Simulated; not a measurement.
Input (CCSD(T)/def2-SVPD):

Input:
```yaml
crystal:
  periodic: [false, false, false]
  atoms:
    - {symbol: Te, position_ang: [0.01908105, 0.00367800, 0.38463732]}
    - {symbol: I, position_ang: [1.41345611, -2.54479339, -0.23495626]}
    - {symbol: I, position_ang: [-1.43217714, 2.54118478, -0.14242375]}
basis:
  gaussian:
    orbitals: def2-SVPD
total_charge: -1
magnetization: {spin_polarized: true, initial_magnetization: 1}
correlation: {method: ccsd_t, electrons: outside_noble_gas}
output: {forces: true}
```

End of the output:

```
coupled cluster: 0.64 GiB planned
cycle   1  -9.04363622 eV  change   -1.1e-6 eV  update   2.6e-6
cycle   2  -9.04363581 eV  change    4.1e-7 eV  update   1.5e-6
cycle   3  -9.04363594 eV  change   -1.4e-7 eV  update   1.1e-6
cycle   4  -9.04363604 eV  change   -9.8e-8 eV  update   4.6e-7
cycle   5  -9.04363589 eV  change    1.5e-7 eV  update   2.8e-7
cycle   6  -9.04363589 eV  change    6.5e-9 eV  update   1.4e-7
cycle   7  -9.04363588 eV  change    8.1e-9 eV  update   7.6e-8
perturbative correction -0.32393052 eV, -0.0119042272 hartree
the calculation of the forces begins
Total energy: -23423.15935763 eV, -860.7852296051 hartree
Atom 0 at     0.019081     0.003678     0.384637 Å, force     0.004062     0.000783     0.081889 eV/Å
Atom 1 at     1.413456    -2.544793    -0.234956 Å, force     0.109570    -0.199855    -0.044573 eV/Å
Atom 2 at    -1.432177     2.541185    -0.142424 Å, force    -0.113632     0.199072    -0.037315 eV/Å
Dipole moment:     0.005222     0.001007     0.105265 e Å
```
